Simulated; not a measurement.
Here is a job for the program.
Input:
```yaml
crystal:
  periodic: [false, false, false]
  atoms:
    - {symbol: C, position_ang: [-0.03158867, 1.10849493, 0.00618882]}
    - {symbol: S, position_ang: [0.01982142, -0.69556393, -0.00388339]}
    - {symbol: H, position_ang: [-1.06837494, 1.46368151, -0.03291479]}
    - {symbol: H, position_ang: [0.43481506, 1.50121040, 0.91770101]}
    - {symbol: H, position_ang: [0.50594923, 1.51316136, -0.85978488]}
basis:
  gaussian:
    orbitals: STO-3G
hamiltonian:
  xc: blyp
total_charge: -1
```

Question: What is the computed total energy (BLYP/STO-3G)?

Answer: -432.9271 Eh

Question: Give the number of basis functions at the level BLYP/STO-3G.

Answer: 17

A gas-phase anion may not be bound at this level; its values then depend on the basis.
